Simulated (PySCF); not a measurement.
**Electronic absorption of CoF(CO)4**

Species: CoF(CO)4, C4CoFO4 (singlet state).
SMILES: `[O+]#[C-]->[Co]([F])(<-[C-]#[O+])(<-[C-]#[O+])<-[C-]#[O+]`

Method used: PySCF, TDDFT B3LYP/def2-SVPD, vertical, gas phase, core orbitals frozen in the response. Isolated species at its PBE0-D3(BJ)/def2-SVP geometry, gas phase.

Problem. What does the calculation give for the low-lying excited states?

Solution. 

```
state  λ (nm)  E (eV)       f  |μ| (D)   main configurations (H = HOMO, L = LUMO)
   S1   464.2    2.67  0.0013     0.36                                  H→L (90%)
   S2   459.3    2.70  0.0013     0.36                                H-1→L (90%)
   S3   367.2    3.38  0.0000     0.05                           H-3/H-2→L (≥82%)
   S4   366.7    3.38  0.0000     0.06                           H-3/H-2→L (≥81%)
   S5   300.0    4.13  0.0000     0.05       H→L+1/L+2 (≥50%), H-1→L+1/L+2 (≥37%)
   S6   290.6    4.27  0.0070     0.66       H→L+1/L+2 (≥48%), H-1→L+1/L+2 (≥33%)
   S7   290.4    4.27  0.0069     0.65       H-1→L+1/L+2 (≥48%), H→L+1/L+2 (≥34%)
   S8   279.5    4.44   0.016     0.96       H-1→L+1/L+2 (≥53%), H→L+1/L+2 (≥37%)
   S9   272.3    4.55  0.0004     0.16    H→L+4 (41%), H→L+3 (34%), H-1→L+5 (13%)
  S10   271.3    4.57  0.0000     0.04     H→L+3 (51%), H-1→L+5 (30%), H→L+4 (8%)
  S11   270.0    4.59  0.0006     0.18                              H-1→L+3 (80%)
  S12   254.3    4.88   0.049     1.62    H→L+5 (34%), H-1→L+4 (31%), H→L+6 (11%)
  S13   254.1    4.88   0.050     1.64  H-1→L+5 (37%), H→L+4 (32%), H-1→L+6 (11%)
  S14   241.0    5.14   0.021     1.03                 H-1→L+4 (34%), H→L+5 (32%)
```

Triplets, Tamm–Dancoff:

```tsv
state	E (eV)	λ (nm)	main configurations (H = HOMO, L = LUMO)
T1	1.78	694.7	H→L (88%)
T2	1.81	684.2	H-1→L (88%)
T3	2.67	464.0	H-3/H-2→L (≥82%)
T4	2.68	463.0	H-3/H-2→L (≥82%)
```

The lowest singlet comes at 464 nm (258 kJ/mol) in the visible; it is very weak; its leading configuration is HOMO→LUMO (90%). The strongest level in the table is S12/S13 at 4.88 eV (254 nm, f = 0.098 summed). S3/S4, S6/S7 and S12/S13 lie within about 0.01 eV of each other in each set; the point group C3v has degenerate representations, and within a degenerate level the listed configurations can mix freely. For S1 the Löwdin share of cobalt is 57% in HOMO and 57% in LUMO. Orbital energies (eV): HOMO-3 -8.74, HOMO-2 -8.74, HOMO-1 -7.63, HOMO -7.60, LUMO -2.64, LUMO+1 -1.83, LUMO+2 -1.83. The listed states span 2.47 eV, and the widest gap between neighbours is 0.75 eV (S4 to S5). Weighted by f, the mean energy of these states is 4.77 eV. 2 computed singlets (S1 to S2) lie in the visible range (380 to 750 nm), the largest f among them at 459 nm, f = 0.0013; light of that wavelength is blue, and its complementary colour is yellow; a Tamm–Dancoff triplet lies at 695 nm, without intensity as long as spin–orbit coupling is left out. Orbitals of the list HOMO-3 to LUMO+2 that lie within 0.01 eV of each other are written together with a slash and their weights summed (≥ marks a lower bound); for degenerate orbitals outside that list single weights are arbitrary. Only the lowest 15 singlets were computed, as vertical energies without vibronic structure. The highest level found (5.24 eV, f 0.0000 so far) is left out, since the window may have cut off a degenerate partner.

The run took 93 s wall (with the writing of density and orbital grids) on one thread, Arm Neoverse V1 (aarch64), shared host with 32 logical CPUs at a one-minute load of 13, and the process peaked at 1.1 GiB of memory.
